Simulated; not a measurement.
Excited configurations of the fermium ion Fm2+: one electron is placed in a higher orbital outside [Rn] 5f11. The ground configuration is [Rn] 5f12. All-electron calculation, Dirac Kohn-Sham, BLYP, spin-unpolarised, spherical densities, finite nucleus; open shells fill j = l - 1/2 first; Fermi nuclear charge, rms radius 5.89 fm (estimated from 0.836 A^(1/3) + 0.57 fm). Program: a radial shooting solver on a logarithmic mesh with Libxc functionals. Excitation = E - E(ground); binding = E(ion) - E, where the ion is the core of charge +3; n* = 3/sqrt(2 binding) in atomic units, and the quantum defect is n - n*.

outer orbital	excitation (eV)	binding (eV)	n*	quantum defect	eigenvalue (eV)
6d3/2	6.133	19.534	2.504	3.496	-15.027
6f5/2	17.822	7.845	3.951	2.049	-6.092
7s1/2	4.489	21.178	2.405	4.595	-17.638
7p1/2	9.206	16.461	2.727	4.273	-13.494
7d3/2	16.358	9.309	3.627	3.373	-7.694
7f5/2	20.343	5.324	4.796	2.204	-4.339

The Delta-SCF ionisation energy is 25.667 eV (NIST Atomic Spectra Database: 23.2 eV, semi-empirical). Self-interaction in the functional shifts the binding energies and quantum defects, so they are the method's values and not measured ones. Spin polarisation and multiplet splitting are left out, so open shells lie too high by an amount that depends on their filling.

Beside tabulated values, note that spin-unpolarised runs miss the spin-polarisation part of the exchange energy of open shells.

Timing: 8 timed runs behind this took 0.25 to 0.41 s of wall time each (median 0.27 s), on one thread (processor not recorded).
